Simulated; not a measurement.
Someone proposes this structure and relaxes it. Ge2H6O2 (intended: SMILES [OH][GeH]([OH])[GeH3]), all coordinates scaled by 1.20.

```xyz
10

O     -1.7264    -1.3966    -1.3659
Ge    -0.9121    -0.1126     0.1492
O     -1.5711     1.9022    -0.1889
Ge     1.9562    -0.2105     0.0424
H     -2.9024    -1.3364    -1.2069
H     -1.4890    -0.6827     1.8232
H     -1.0737     2.5294     0.6892
H      2.5310     0.3556    -1.6335
H      2.5269    -1.9557     0.3396
H      2.6606     0.9073     1.3516
```
Charge 0, spin multiplicity 1.

Does this structure survive relaxation with PBE-D3(BJ)/def2-TZVP, restricted as run, and what comes out?

After 19 energy evaluations the energy has fallen by 515.1 kJ/mol and the intended bonds are there. Against the start: Newly counted as bonds: O1–H5 (1.19 → 0.97 Å), Ge2–H6 (1.86 → 1.56 Å), O3–H7 (1.19 → 0.97 Å), Ge4–H8 (1.86 → 1.54 Å), Ge4–H9 (1.86 → 1.55 Å), Ge4–H10 (1.86 → 1.55 Å). The end point (C1): minimum.

Final geometry:
Bond lengths (Å): O1–Ge2 1.803, O1–H5 0.973, Ge2–O3 1.812, Ge2–Ge4 2.432, Ge2–H6 1.564, O3–H7 0.972, Ge4–H8 1.543, Ge4–H9 1.545, Ge4–H10 1.546; angles (°): Ge2–O1–H5 110.6, O1–Ge2–O3 107.4, O1–Ge2–Ge4 104.5, O1–Ge2–H6 110.3, O3–Ge2–Ge4 110.0, O3–Ge2–H6 106.6, Ge4–Ge2–H6 117.7, Ge2–O3–H7 110.4, Ge2–Ge4–H8 109.3, Ge2–Ge4–H9 110.0, Ge2–Ge4–H10 109.2, H8–Ge4–H9 109.8, H8–Ge4–H10 109.5, H9–Ge4–H10 109.0.

Bonds are judged by distance (1.2 times the sum of covalent radii, 1.32 for bridging hydrogen, 1.5 where pieces are held stiffly; atoms across a flat four-ring of two O, N, S or halogen bridges, and doubly bridged s-block atoms, are not joined).
